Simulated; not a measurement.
Results of a calculation; reference values are marked as such.
Cm+, configuration [Rn] 5f7 7s2 (the NIST ground configuration). Code: a radial shooting solver on a logarithmic mesh with Libxc functionals. Model: scalar-relativistic Kohn-Sham, PBE, spin-polarised, spherical densities, finite nucleus; open shells are filled with parallel spins first (spin-orbit coupling, left out, can overturn this in heavy ions); Fermi nuclear charge, rms radius 5.8153 fm; hard spherical wall at 5 bohr.

Normalised radial functions P(r) = r R(r), r in bohr:

| r | 6s down | 6d up |
|---|---|---|
| 0.002584 | 0.1237 | 0.0001 |
| 0.002984 | 0.1297 | 0.0002 |
| 0.003446 | 0.1346 | 0.0003 |
| 0.004012 | 0.1381 | 0.0004 |
| 0.004633 | 0.1392 | 0.0006 |
| 0.005351 | 0.1376 | 0.0008 |
| 0.006179 | 0.1324 | 0.0012 |
| 0.007136 | 0.1229 | 0.0017 |
| 0.008308 | 0.1075 | 0.0025 |
| 0.009595 | 0.0870 | 0.0036 |
| 0.01108 | 0.0605 | 0.0051 |
| 0.0128 | 0.0277 | 0.0072 |
| 0.01478 | -0.0107 | 0.0102 |
| 0.0172 | -0.0559 | 0.0146 |
| 0.01987 | -0.1005 | 0.0202 |
| 0.02295 | -0.1432 | 0.0277 |
| 0.0265 | -0.1790 | 0.0373 |
| 0.03061 | -0.2018 | 0.0495 |
| 0.03563 | -0.2046 | 0.0653 |
| 0.04115 | -0.1813 | 0.0829 |
| 0.04752 | -0.1291 | 0.1022 |
| 0.05488 | -0.0493 | 0.1217 |
| 0.06338 | 0.0505 | 0.1390 |
| 0.0732 | 0.1553 | 0.1504 |
| 0.08522 | 0.2468 | 0.1513 |
| 0.09842 | 0.2887 | 0.1367 |
| 0.1137 | 0.2647 | 0.1033 |
| 0.1313 | 0.1656 | 0.0504 |
| 0.1516 | 0.0038 | -0.0186 |
| 0.1765 | -0.1934 | -0.0986 |
| 0.2038 | -0.3450 | -0.1659 |
| 0.2354 | -0.4011 | -0.2070 |
| 0.2718 | -0.3224 | -0.2057 |
| 0.3139 | -0.1131 | -0.1536 |
| 0.3655 | 0.1867 | -0.0475 |
| 0.4221 | 0.4452 | 0.0822 |
| 0.4875 | 0.5754 | 0.2101 |
| 0.563 | 0.5111 | 0.3020 |
| 0.6501 | 0.2509 | 0.3289 |
| 0.7569 | -0.1609 | 0.2706 |
| 0.8741 | -0.5654 | 0.1386 |
| 1.009 | -0.8757 | -0.0454 |
| 1.166 | -1.0285 | -0.2493 |
| 1.346 | -1.0158 | -0.4405 |
| 1.555 | -0.8750 | -0.5924 |
| 1.81 | -0.6547 | -0.6920 |
| 2.091 | -0.4409 | -0.7237 |
| 2.414 | -0.2640 | -0.6988 |
| 2.788 | -0.1399 | -0.6259 |
| 3.22 | -0.0648 | -0.5129 |
| 3.749 | -0.0242 | -0.3582 |
| 4.329 | -0.0075 | -0.1890 |
| 5 | 0.0000 | 0.0000 |

6s down: eigenvalue -58.939 eV, 5 radial nodes at r = 0.0142, 0.0591, 0.152, 0.333, 0.716 bohr, <r> = 1.36 bohr, 90 % of the charge inside 1.93 bohr. 6d up (empty): eigenvalue -6.625 eV, 3 radial nodes at r = 0.146, 0.386, 0.977 bohr, <r> = 2.39 bohr, 90 % of the charge inside 3.46 bohr.

The run behind this took 0.31 s of wall time on one thread (processor not recorded).
